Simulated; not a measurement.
Ga4+, 27 electrons, occupied as [Ar] 3d9.

Method: scalar-relativistic Kohn-Sham, SOGGA, spin-unpolarised, spherical densities, finite nucleus; Fermi nuclear charge, rms radius 3.9973 fm; computed with a radial shooting solver on a logarithmic mesh with Libxc functionals.

Energy parts (hartree):
part                       energy
total                 -1937.76341
kinetic                1970.79606
electron-nucleus      -4614.25879
Hartree                 777.85975
exchange-correlation    -72.16043

Orbitals (lengths in bohr, moments of r in powers of bohr; r(90%) holds 90 % of the orbital's charge):
| orbital | occ. | eigenvalue (hartree) | <r^2> | r(90%) | <r> |
|---|---|---|---|---|---|
| 1s | 2 | -377.7948 | 0.003182 | 0.0869 | 0.04863 |
| 2s | 2 | -48.52908 | 0.05604 | 0.337 | 0.2180 |
| 2p | 6 | -42.54050 | 0.04462 | 0.312 | 0.1908 |
| 3s | 2 | -7.55532 | 0.4833 | 0.968 | 0.6475 |
| 3p | 6 | -5.74124 | 0.5284 | 1.03 | 0.6707 |
| 3d | 9 | -2.77623 | 0.6939 | 1.24 | 0.7435 |

The highest occupied level is 3d at -75.545 eV. The density falls to 0.001 e/bohr^3 at r = 2.38 bohr. For comparison, the ionisation energy in NIST's Atomic Spectra Database is 86.0 eV (semi-empirical). In exact Kohn-Sham theory the highest level is minus the ionisation energy, but local and semilocal functionals leave it too shallow, through self-interaction and a potential that decays too fast; potentials with the right tail come closer. The electron density at the nucleus is 2.848e+04 e/bohr^3 (large components only).

Beside tabulated values, note that spin-unpolarised runs miss the spin-polarisation part of the exchange energy of open shells.

Run time: the run behind this took 0.08 s on one thread of Intel Xeon Platinum 8488C. The host was shared with other jobs.
